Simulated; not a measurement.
Ac+, configuration [Rn] 7s2.

Calculated with a radial shooting solver on a logarithmic mesh with Libxc functionals: Dirac Kohn-Sham, BLYP, spin-unpolarised, spherical densities, point nucleus.

Energy parts (eV):
| part | energy |
|---|---|
| total | -701703.91 |
| kinetic | 846445.10 |
| electron-nucleus | -1798844.43 |
| Hartree | 262984.06 |
| exchange-correlation | -12288.64 |

Orbitals (lengths in bohr, moments of r in powers of bohr; r(90%) holds 90 % of the orbital's charge):
orbital  occ.  eigenvalue (eV)      <r^2>  r(90%)      <r>
1s1/2       2        -106907.0  0.0002867  0.0264  0.01431
2s1/2       2        -19719.74   0.004250  0.0938  0.05940
2p1/2       2        -18991.00   0.002950  0.0815  0.04832
2p3/2       4        -15738.75   0.004120  0.0945  0.05814
3s1/2       2        -4921.065    0.02749   0.228   0.1546
3p1/2       2        -4591.105    0.02479   0.220   0.1455
3p3/2       4        -3848.464    0.03097   0.244   0.1632
3d3/2       4        -3321.157    0.02335   0.219   0.1410
3d5/2       6        -3168.031    0.02500   0.226   0.1463
4s1/2       2        -1227.261     0.1287   0.484   0.3374
4p1/2       2        -1080.369     0.1290   0.488   0.3365
4p3/2       4        -890.1079     0.1576   0.538   0.3724
4d3/2       4        -654.7427     0.1587   0.551   0.3710
4d5/2       6        -619.4973     0.1680   0.566   0.3820
4f5/2       6        -311.0393     0.1666   0.587   0.3761
4f7/2       8        -302.1633     0.1714   0.595   0.3817
5s1/2       2        -268.3908     0.5710    1.01   0.7145
5p1/2       2        -213.1545     0.6282    1.07   0.7478
5p3/2       4        -170.4201     0.7701    1.18   0.8281
5d3/2       4         -90.1411      1.016    1.38   0.9452
5d5/2       6         -83.9655      1.081    1.43   0.9748
6s1/2       2         -47.1780      2.852    2.27    1.598
6p1/2       2         -31.8068      3.634    2.59    1.799
6p3/2       4         -24.9665      4.631    2.93    2.029
7s1/2       2          -9.1326      17.36    5.64    3.944

The highest occupied level is 7s1/2 at -9.133 eV. Summed over all electrons, <r^2> = 87.91 bohr^2, which gives a Langevin (diamagnetic) susceptibility term of -69.6 x 10^-6 cm^3/mol.

Time and hardware: the calculation behind this took 0.31 s of wall time on one thread (processor not recorded).
